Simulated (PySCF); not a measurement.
H4F2GaNO, singlet, at a GFN2-xTB geometry (such geometries of metal compounds can be far from the true shape). Base run: CAMB3LYP/6-31G, polarisability (PySCF).

The PySCF input:
```python
from pyscf import gto, scf, dft
from pyscf.prop import polarizability

mol = gto.M(
    atom='''
Ga   -0.147808    0.048753    0.140181
F     0.118324    1.771650    0.140145
F     0.516247   -0.813431    1.503679
O    -1.548398   -0.591297   -0.655578
H    -2.402317   -0.643023   -0.233256
N     1.296081   -0.451301   -1.293384
H     1.880432   -1.218666   -0.965456
H     1.888303    0.352854   -1.496309
H     0.819107   -0.736999   -2.146701
''',
    basis='6-31g',
    charge=0,
    spin=0,
    verbose=3,
)

mf = dft.RKS(mol)
mf.xc = 'camb3lyp'
mf.kernel()
alpha = mf.Polarizability().polarizability()[2, 2]
print('alpha_zz =', alpha)
```

### Question
The base was run again with changes. Order these runs by alpha_zz (bohr³), lowest first: basis = cc-pVDZ | functional = hf | basis = 6-31G* | basis = def2-SVP | functional = pbe | basis = STO-3G.

### Answer
basis = STO-3G (alpha_zz (bohr³) 20.28), functional = hf (alpha_zz (bohr³) 20.75), basis = def2-SVP (alpha_zz (bohr³) 28.89), functional = pbe (alpha_zz (bohr³) 29.17), basis = cc-pVDZ (alpha_zz (bohr³) 29.64), basis = 6-31G* (alpha_zz (bohr³) 29.70)

Finite-field rows take the second difference of the energy in a field along z; a small field with loose convergence shows SCF noise divided by the square of the field, and a large one adds hyperpolarisability.
